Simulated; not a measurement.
Consider the cleavage of the Si–Si bond: `C[SiH2][SiH](F)F` + `N[SiH2]F` → `C[SiH2]N[SiH2]F` + `F[SiH2]F`.

Computed with an electronic-structure code on PBE0-D4/def2-TZVP structures; ΔE is electronic, products minus reactants. CCSD(T)/CBS adds triple-zeta CCSD(T) − MP2 to the extrapolated MP2 energy (def2 sets, frozen cores). This one scheme is used for every species. Functionals use def2-TZVPP. Each species was taken in one conformer, which may not be the lowest.

```json
{"species": "`C[SiH2][SiH](F)F`", "ωB97M-V energy (Eh)": "-820.53005"}
{"species": "`N[SiH2]F`", "ωB97M-V energy (Eh)": "-446.59760"}
{"species": "`C[SiH2]N[SiH2]F`", "ωB97M-V energy (Eh)": "-776.61769"}
{"species": "`F[SiH2]F`", "ωB97M-V energy (Eh)": "-490.53713"}
```

**Question.** Work out ΔE.

**Answer.** ΔE = (-776.61769) + (-490.53713) − (-820.53005) − (-446.59760) = -0.02717 Eh = -0.74 eV. CCSD(T)/CBS gives -0.74 eV.

Largest T1 diagnostic among the species: 0.012.

From PBE to PBE0 (25 % exact exchange), in def2-TZVPP and without D4, ΔE moves by −0.08 eV.

Wall-clock times of runs on species here: PBE0-D4/def2-TZVP vibrational analysis (3 runs), 4.1 to 64 s each. They ran on 2 to 4 threads of AMD EPYC 9R45 or Arm Neoverse V2 (where recorded). Some shared hosts; development build.
